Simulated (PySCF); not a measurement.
Molecule: 2-chlorobenzonitrile, C7H4ClN.

Geometry (Å), atoms numbered from 1 in this order:
```xyz
13

N     3.434    1.053   -0.180
C     2.341    0.714   -0.121
C     0.985    0.319   -0.050
C    -0.016    1.290    0.007
C    -1.343    0.913    0.075
C    -1.682   -0.432    0.085
C    -0.700   -1.406    0.028
C     0.633   -1.034   -0.039
Cl    1.868   -2.239   -0.110
H     0.266    2.333   -0.003
H    -2.113    1.667    0.119
H    -2.719   -0.726    0.137
H    -0.959   -2.452    0.035
```

Frames of a GFN2-xTB Langevin trajectory at 400 K; GIAO PBE0/pcSseg-1 shieldings in PySCF 2.14, gas phase, non-relativistic; equivalent atoms averaged within each frame.

References, each an isolated molecule treated in the same way: 15N (267.73 ppm) vs NH3; 13C (186.93 ppm), 1H (31.72 ppm) against TMS; 35Cl (949.78 ppm) vs HCl. The references are static minima.

How do the shifts (ppm) fluctuate along the trajectory?

## Answers


| time (fs) | N1 | C8 | C6 | C7 | C5 | C4 | C2 | C3 | Cl9 | H12 |
| --- | --- | --- | --- | --- | --- | --- | --- | --- | --- | --- |
| optimised geometry | 327.9 | 151.4 | 138.3 | 135.9 | 132.0 | 141.5 | 121.3 | 118.7 | 261 | 7.75 |
| 250 | 311.6 | 160.9 | 151.2 | 150.2 | 138.1 | 134.5 | 115.7 | 109.0 | 330 | 8.83 |
| 425 | 346.7 | 154.4 | 134.7 | 143.5 | 131.4 | 134.2 | 124.0 | 117.7 | 249 | 8.17 |
| 625 | 333.6 | 159.9 | 140.2 | 141.3 | 138.3 | 143.6 | 125.5 | 125.4 | 284 | 8.13 |
| 800 | 324.6 | 135.8 | 143.2 | 133.0 | 137.2 | 138.9 | 124.0 | 119.5 | 235 | 7.93 |
| 1000 | 332.3 | 151.3 | 140.3 | 146.2 | 136.6 | 148.3 | 123.3 | 125.8 | 286 | 8.09 |
| mean of frames | 329.7 | 152.5 | 141.9 | 142.8 | 136.3 | 139.9 | 122.5 | 119.5 | 277 | 8.23 |
| standard deviation | 12.9 | 10.1 | 6.0 | 6.4 | 2.8 | 6.1 | 3.9 | 6.8 | 37 | 0.35 |

5 frames give an uncertainty of the mean of about the standard deviation over 2.2 at best, since frames this close in time may not be independent; classical motion lacks zero-point vibration, and the reference would need the same averaging.

Time and hardware: 6 timed runs behind this (PBE0/pcSseg-1 NMR shielding; inputs of 13 atoms) took 17 to 69 s of wall time each (median 53 s), on one thread of AMD EPYC (where recorded). Some hosts were shared with other jobs.
